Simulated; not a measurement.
Q: All-electron atom: Es+ in [Rn] 5f10 7s2 (not the ground configuration). All-electron calculation, Dirac Kohn-Sham, PBE, spin-unpolarised, spherical densities, finite nucleus; open shells fill j = l - 1/2 first; Fermi nuclear charge, rms radius 5.84 fm (estimated from 0.836 A^(1/3) + 0.57 fm). Program: a radial shooting solver on a logarithmic mesh with Libxc functionals.

Spin-orbit splittings of the eigenvalues, e(l+1/2) - e(l-1/2), with zeta = 2 splitting/(2l+1) and mean radii in bohr:

shell  occ.  splitting (eV)  zeta (eV)  <r> j=l-1/2  <r> j=l+1/2
2p        6            5549       3699      0.04025      0.05148
3p        6            1303      868.6       0.1229       0.1430
3d       10               ?          ?       0.1227       0.1285
4p        6           352.1      234.7       0.2809       0.3193
4d       10           62.86      25.15       0.3132       0.3243
4f       14           17.35      4.956       0.3076       0.3129
5p        6           90.34      60.23       0.5963       0.6771
5d       10           13.43      5.372       0.7416       0.7693
5f       10           1.884     0.5382        1.091        1.127
6p        6           14.49      9.658        1.408        1.668

Estimate the 3d splitting.

A: 252.3 eV (zeta = 100.9 eV).

The run behind this needed 0.16 s (wall time) on one thread (processor not recorded).
